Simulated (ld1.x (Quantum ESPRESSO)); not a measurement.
## Pseudopotential generation for indium: TM semilocal, PBE, scalar-relativistic.

ld1.x (Quantum ESPRESSO) 7.5 was run on this input:

```
&input
   title='In', zed=49., rel=1, dft='PBE', iswitch=3,
   config='[Kr] 4d10 4f-2 5s2 5p1',
   nld=4, rlderiv=1.85, eminld=-11.0, emaxld=5.0, deld=0.04
 /
 &inputp
   pseudotype=1, tm=.true., lloc=0,
   nlcc=.false.,
   file_pseudopw='In.pp', file_wfcaegen='ae.wfc', file_wfcncgen='nc.wfc'
 /
4
4P  2  1   6.00   0.00  1.60  1.60  0.0
4D  3  2  10.00   0.00  1.70  1.70  0.0
4F  4  3  -2.00  -0.20  1.65  1.65  0.0
4S  1  0   2.00   0.00  0.85  0.85  0.0
 &test
   configts(1)='4s2 4p6 4d10 5s2 5p1'
 /
```

Command:

```bash
ld1.x < In.in > In.out
```

Resulting log (shortened: banner, matrices, multipoles, cross overlaps and the repeated all-electron block are left out):

```
Program LD1 v.7.5
     --------------------------- All-electron run ----------------------------

     In
     scalar relativistic calculation

     atomic number is 49.00
     dft =PBE   lsd =0 sic =0 latt =0  beta=0.20 tr2=1.0E-14
     Exchange-correlation= PBE
                           (   1   4   3   4   0   0   0)
     mesh =1241 r(mesh) = 100.30140 a.u. xmin = -7.00 dx = 0.01250
     1 Ry =  13.60569312 eV, c = 137.03599908

     n l     nl                  e(Ry)          e(Ha)          e(eV)
     1 0     1S 1( 2.00)     -2039.9100     -1019.9550    -27754.3892
     2 0     2S 1( 2.00)      -305.4337      -152.7169     -4155.6374
     2 1     2P 1( 6.00)      -274.1375      -137.0687     -3729.8300
     3 0     3S 1( 2.00)       -57.9587       -28.9793      -788.5681
     3 1     3P 1( 6.00)       -47.7106       -23.8553      -649.1352
     4 0     4S 1( 2.00)        -8.7948        -4.3974      -119.6592
     4 1     4P 1( 6.00)        -5.7424        -2.8712       -78.1300
     3 2     3D 1(10.00)       -31.8038       -15.9019      -432.7123
     4 2     4D 1(10.00)        -1.3688        -0.6844       -18.6233
     5 0     5S 1( 2.00)        -0.6035        -0.3017        -8.2110
     5 1     5P 1( 1.00)        -0.1851        -0.0926        -2.5185

     final scf error:  6.5E-15 reached in  26 iterations

     Etot =  -11763.278081 Ry,   -5881.639040 Ha, -160047.551690 eV

     Ekin =   12261.098761 Ry,    6130.549381 Ha,  166820.747093 eV
     Encl =  -28443.021702 Ry,  -14221.510851 Ha, -386987.024767 eV
     Eh   =    4737.642377 Ry,    2368.821188 Ha,   64458.908302 eV
     Exc  =    -318.997517 Ry,    -159.498758 Ha,   -4340.182318 eV

     normalization and overlap integrals

     s(1S/1S) =  1.000000  <r> =   0.0297  <r2> =    0.0012  r(max) =   0.0192
     s(2S/2S) =  1.000000  <r> =   0.1285  <r2> =    0.0195  r(max) =   0.1090
     s(2P/2P) =  1.000000  <r> =   0.1122  <r2> =    0.0154  r(max) =   0.0870
     s(3S/3S) =  1.000000  <r> =   0.3486  <r2> =    0.1390  r(max) =   0.3153
     s(3P/3P) =  1.000000  <r> =   0.3471  <r2> =    0.1399  r(max) =   0.3075
     s(4S/4S) =  1.000000  <r> =   0.8480  <r2> =    0.8143  r(max) =   0.7658
     s(4P/4P) =  1.000000  <r> =   0.9218  <r2> =    0.9725  r(max) =   0.8152
     s(3D/3D) =  1.000000  <r> =   0.3243  <r2> =    0.1250  r(max) =   0.2581
     s(4D/4D) =  1.000000  <r> =   1.1828  <r2> =    1.6828  r(max) =   0.9354
     s(5S/5S) =  1.000000  <r> =   2.6097  <r2> =    7.8334  r(max) =   2.1612
     s(5P/5P) =  1.000000  <r> =   3.7447  <r2> =   16.6771  r(max) =   2.8453

     ------------------------ End of All-electron run ------------------------

     --------------------- Generating NC pseudopotential ---------------------

      Generating local pot.: lloc=0, matching radius rcloc =   0.8500

      Wfc   4P  rcut= 1.581  Using Troullier-Martins method

      Wfc   4D  rcut= 1.704  Using Troullier-Martins method

      Wfc   4F  rcut= 1.662  Using Troullier-Martins method

     ------------------- End of pseudopotential generation -------------------

     Computing logarithmic derivative in   1.84864
     Computing logarithmic derivative in   1.84864
     Computing the partial wave expansion
       no projector for channel:   0
     R is outside the sphere for l=    1 j= 0.00
     R is outside the sphere for l=    2 j= 0.00
     R is outside the sphere for l=    3 j= 0.00

     ---------------------- Testing the pseudopotential ----------------------

     In
     scalar relativistic calculation

     atomic number is 49.00   valence charge is 21.00
     dft =PBE   lsd =0 sic =0 latt =0  beta=0.20 tr2=1.0E-14
     mesh =1241 r(mesh) = 100.30140 xmin = -7.00 dx = 0.01250

     n l     nl             e AE (Ry)        e PS (Ry)    De AE-PS (Ry)
     1 0     4S   1( 2.00)       -8.79479       -8.79506        0.00027
     2 1     4P   1( 6.00)       -5.74245       -5.74245       -0.00000
     3 2     4D   1(10.00)       -1.36879       -1.36879        0.00001
     2 0     5S   1( 2.00)       -0.60349       -0.61355        0.01005  !
     3 1     5P   1( 1.00)       -0.18511       -0.20402        0.01892  !

     eps = 5.5E-15  iter = 27

     Etot =  -11763.278081 Ry,   -5881.639040 Ha, -160047.551690 eV
     Etotps =  -379.878245 Ry,    -189.939122 Ha,   -5168.506824 eV

     Ekin =     138.091739 Ry,      69.045869 Ha,    1878.833817 eV
     Encl =    -792.216143 Ry,    -396.108072 Ha,  -10778.649733 eV
     Ehrt =     322.693571 Ry,     161.346785 Ha,    4390.469698 eV
     Ecxc =     -32.901891 Ry,     -16.450945 Ha,    -447.653025 eV
     Epseu=     -15.545520 Ry,      -7.772760 Ha,    -211.507580 eV

     ---------------------- End of pseudopotential test ----------------------
```

Generation and configuration tests took about 1.3 s on one core of a shared server CPU.
